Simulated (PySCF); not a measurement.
These compounds are isomers of formula C7H13O2P.

A. SMILES C1(=O)CCP(COC)CC1
B. `InChI=1S/C7H13O2P/c1-7(8)6-10-4-2-9-3-5-10/h2-6H2,1H3`
C. SMILES C(/C)=C\[P@](=O)(O)C1CCC1
D. SMILES CCP1(=O)CCC(=O)CC1

Spectrum 1. $^{13}$C{$^{1}$H} NMR (computed): δ 215.4 (C), 39.4 (CH2), 33.8 (CH2), 28.5 (CH2), 7.1 (CH3).

Spectrum 2. $^{13}$C{$^{1}$H} NMR (computed): δ 208.1 (C), 70.0 (CH2), 54.1 (CH2), 32.3 (CH2), 31.9 (CH3).

Spectrum 3. $^{13}$C{$^{1}$H} NMR (computed): δ 215.0 (C), 82.1 (CH2), 63.8 (CH3), 42.5 (CH2), 32.3 (CH2).

Spectrum 4. $^{13}$C{$^{1}$H} NMR (computed): δ 156.7 (CH), 130.6 (CH), 34.5 (CH), 23.6 (CH3), 20.9 (CH2), 20.3 (CH2), 20.3 (CH2).

- shieldings: GIAO PBE0/pcSseg-1
- geometry: GFN2-xTB
- code: PySCF
- in vacuum, equivalent nuclei averaged, non-relativistic, a single conformation

Shifts are taken against calculated references (same method and geometry level): $^{13}$C vs TMS. Splittings of carbon signals by F and P are missing where no couplings were computed. Shifts are as computed. Against solution values, carbons near 30 ppm lie about +3 ppm off and those near 130 ppm about +5 ppm. Of 1211 compounds with measured shifts, 218 miss one by over three times the rms of a fit or turn the order of signals round; such compounds aren't used in these exercises.

Question: Match each spectrum to its structure.

Answer: 1–D, 2–B, 3–A, 4–C.

- Spectrum 1 (D): 5 $^{13}$C signals; δC 215.4 is a ketone carbonyl carbon; δC 39.4 is an sp3 CH2 α to a carbonyl.
- Spectrum 2 (B): 5 $^{13}$C signals; δC 208.1 is a ketone carbonyl carbon; δC 70.0 is an sp3 CH2 bonded to O.
- Spectrum 3 (A): 5 $^{13}$C signals; δC 215.0 is a ketone carbonyl carbon; δC 82.1 is an sp3 CH2 bonded to O and P.
- Spectrum 4 (C): 7 $^{13}$C signals; δC 156.7 is an alkene CH; δC 130.6 is an alkene CH.

Run times: 4 timed runs behind this (PBE0/pcSseg-1 NMR shielding; inputs of 23 atoms) needed 54 s to 4.1 min of wall time each, on one thread of Arm Neoverse V1 (where recorded). Some hosts were shared with other jobs, which can slow a run.
